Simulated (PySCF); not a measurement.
B(H)3(CO) (CH3BO), SMILES B.[C-]#[O+] (of its parts, which are bonded in the computed structure), neutral, multiplicity 1.

Geometry: PBE-D3(BJ)/def2-TZVP. The isomer is the one that the SMILES or the coordinates give; other isomers of the formula were not compared.

These are TDDFT-PBE/def2-SVPD (PySCF) values and carry that method's errors.

Vertical excitations; the highest root listed may be one member of a degenerate set.  State labels are in the subgroup Cs.

### Question
Give excitation energies, oscillator strengths and character. (Estimate from the structure and the level; the computed values follow.)

### Answer

| state | symmetry | energy (eV) | λ (nm) | f | main pairs |
|---|---|---|---|---|---|
| S1 | A" | 5.68 | 218 | 0.000 | HOMO→LUMO 50 %, HOMO−1→LUMO+1 50 % |
| S2 | A' | 5.97 | 208 | 0.010 | HOMO−1→LUMO, HOMO→LUMO+1 (degenerate set) |
| S3 | A" | 5.97 | 208 | 0.010 | HOMO−1→LUMO+1, HOMO→LUMO (degenerate set) |
| S4 | A" | 7.77 | 160 | 0.040 | HOMO−2→LUMO (degenerate set) |
| S5 | A' | 7.77 | 160 | 0.040 | HOMO−2→LUMO+1 (degenerate set) |
| S6 | A' | 7.81 | 159 | 0.581 | HOMO−1→LUMO 48 %, HOMO→LUMO+1 48 % |
| S7 | A' | 8.23 | 151 | 0.049 | HOMO→LUMO+2 (degenerate set) |
| S8 | A" | 8.23 | 151 | 0.049 | HOMO−1→LUMO+2 (degenerate set) |
| S9 | A' | 9.54 | 130 | 0.030 | HOMO→LUMO+3 (degenerate set) |
| S10 | A" | 9.54 | 130 | 0.030 | HOMO−1→LUMO+3 (degenerate set) |
| T1 | A' | 5.16 | 240 | 0 | HOMO→LUMO+1 50 %, HOMO−1→LUMO 50 % |
| T2 | A' | 5.36 | 231 | 0 | HOMO−1→LUMO, HOMO→LUMO+1 (degenerate set) |
| T3 | A" | 5.36 | 231 | 0 | HOMO→LUMO, HOMO−1→LUMO+1 (degenerate set) |
| T4 | A" | 5.66 | 219 | 0 | HOMO−1→LUMO+1 50 %, HOMO→LUMO 50 % |
Triplets are in the Tamm–Dancoff approximation, which puts them higher than full response would, so one can lie above its singlet here.
